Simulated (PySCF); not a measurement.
CCl3 (SMILES Cl[C-](Cl)Cl), charge -1, singlet, geometry from GFN2-xTB (in this run its highest filled SCF level lies above zero, so its values depend strongly on the basis, on diffuse functions most of all). Base run: R2SCAN/cc-pVTZ run with PySCF.

Here is a job for PySCF.
```python
from pyscf import gto, scf, dft

mol = gto.Mole()
mol.atom = '''
    C    -0.01109338   -0.01005188    0.65819826
    Cl    0.00076126    1.66832402   -0.05198398
    Cl    1.44532711   -0.83228868   -0.06582593
    Cl   -1.44217306   -0.83248762   -0.11449536
'''
mol.basis = 'cc-pvtz'
mol.charge = -1
mol.verbose = 4
mol.build()

mf = dft.RKS(mol)
mf.xc = 'r2scan'
mf.kernel()
```

Variants of this job, named by their change:

```csv
change,ΔE vs base (mEh),fitting functions
base,0.000,-
auxbasis = def2-universal-jfit,-0.095,202
auxbasis = def2-tzvp-ri,-88.614,415
auxbasis = cc-pvtz-ri,-42.706,447
auxbasis = even-tempered beta=2.0,-0.053,763
auxbasis = cc-pvtz-jkfit,-0.033,442
auxbasis = def2-universal-jkfit,-0.050,459
auxbasis = cc-pvdz-jkfit,-0.188,406
auxbasis = default (with mf = mf.density_fit()),-0.033,442
auxbasis = def2-svp-ri,-2554.0,234
```

A fitting set is made for a task (jfit for Coulomb, jkfit for Coulomb and exchange, ri for correlation) and for a family of orbital bases.
